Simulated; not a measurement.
Reaction (ligand exchange at the Si–S bond): `C[Si](O)(F)S` + HCl → `C[Si](O)(F)Cl` + H₂S

Gas-phase electronic energies from the program, PBE0-D4/def2-TZVP geometries. CCSD(T)/CBS adds triple-zeta CCSD(T) − MP2 to the extrapolated MP2 energy (def2 sets, frozen cores). This one scheme is used for every species. DFT in def2-TZVPP. Each species was taken in one conformer, which may not be the lowest.

`C[Si](O)(F)S`:

Cartesian coordinates in Å:
```
C -1.080 -0.110 -0.989
Si 0.385 0.090 0.114
O 0.684 -1.190 1.086
F 1.679 0.262 -0.814
S 0.089 1.792 1.340
H -1.255 0.798 -1.570
H -1.976 -0.325 -0.403
H -0.918 -0.935 -1.688
H 1.292 -1.856 0.759
H 1.101 1.473 2.165
```

HCl:

Z-matrix (Å, degrees):
```
Cl
H 1 1.279
```

`C[Si](O)(F)Cl`:

Z-matrix (Å, degrees):
```
C
Si 1 1.834
H 1 1.092 2 110.0
H 1 1.091 2 110.4 3 -119.8
H 1 1.091 2 110.5 3 120.0
O 2 1.623 1 109.4 3 58.1
F 2 1.591 1 110.3 3 -62.8
Cl 2 2.049 1 112.0 3 -179.6
H 6 0.958 2 119.2 1 170.2
```

H₂S:

```xyz
3

S     0.483    0.374    0.101
H    -0.847    0.547    0.124
H     0.364   -0.921   -0.225
```

(1) Is it downhill or uphill in electronic energy at CCSD(T)/CBS, and by how much? (An estimate is asked.)

(2) What do these levels give: LDA (SPW92), r2SCAN-D4, B97M-V, BHLYP, MP2/def2-TZVPP, CCSD/CBS(def2)? (Estimate.)

Largest T1 diagnostic among the species: 0.011.

Answers

(1) The program gave: Downhill: ΔE = -50.7 kJ/mol.

(2) Computed: LDA (SPW92) -46.8, r2SCAN-D4 -51.8, B97M-V -53.5, BHLYP -56.9, MP2/def2-TZVPP -51.1, CCSD/CBS(def2) -52.4 kJ/mol.

From BLYP to BHLYP (50 % exact exchange), in def2-TZVPP and without D4, ΔE moves by −3.9 kJ/mol. In def2-TZVPP, CCSD(T) changes the Hartree–Fock value by +11.1 kJ/mol (the triples alone add +1.6 kJ/mol) and MP2 changes it by +10.6 kJ/mol.

Wall-clock times of runs on species here (2 to 10 atoms): PBE0-D4/def2-TZVPP single point (4 runs), 0.2 to 3.1 s each; r2SCAN-D4/def2-TZVPP single point (4 runs), 0.45 to 4.8 s each; B97M-V/def2-TZVPP single point (4 runs), 0.55 to 9 s each; PBE0-D4/def2-TZVP relaxation (4 runs), 0.6 to 33 s each; PBE0-D4/def2-TZVP vibrational analysis (4 runs), 1.5 s to 2.2 min each; CCSD(T)/def2-TZVPP single point (4 runs), 0.25 s to 2.5 min each. They ran on 2 to 4 threads of Arm Neoverse V1 (where recorded). Some hosts were shared, so the times are rough. The program was a development build.
